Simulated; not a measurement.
Lv XL, 77 electrons, occupied as [Xe] 4f14 5d(3/2: 4, 5/2: 5) (not the ground configuration). Method: Dirac Kohn-Sham, relativistic LDA (MacDonald-Vosko exchange, VWN5 correlation), spin-unpolarised, spherical densities, finite nucleus; Fermi nuclear charge, rms radius 6.12 fm (estimated from 0.836 A^(1/3) + 0.57 fm); computed with a radial shooting solver on a logarithmic mesh with Libxc functionals.

Radial electron density D(r) = 4 pi r^2 rho(r):

```
   r/bohr * D(r) (the largest magnitude, 239, reaches the edge; | marks zero)
 0.001598 |                              *
 0.002064 |                                    *
 0.002688 |                                          *
   0.0035 |                                               *
 0.004521 |                                                 *
 0.005886 |                                                 *
 0.007604 |                                              *
 0.009901 |                                          *
  0.01279 |                                        *
  0.01665 |                                           *
  0.02169 |                                                 *
  0.02801 |                                                     *
  0.03648 |                                                  *
  0.04712 |                                             *
  0.06135 |                                               *
  0.07925 |                                                      *
   0.1032 |                                                 *
   0.1344 |                                      *
   0.1736 |                                        *
    0.226 |                                        *
    0.292 |                         *
   0.3802 |               *
   0.4911 |            *
   0.6395 |     *
   0.8327 |*
    1.076 *
    1.401 *
```

D(r) has 4 maxima, at r = 0.00506, 0.0289, 0.0838, 0.202 bohr, and minima at 0.0128, 0.0510, 0.146 bohr, inside which lie 2.31, 10.48, 29.99 electrons.

Cost: the run behind this took 0.19 s of wall time on one thread (processor not recorded).
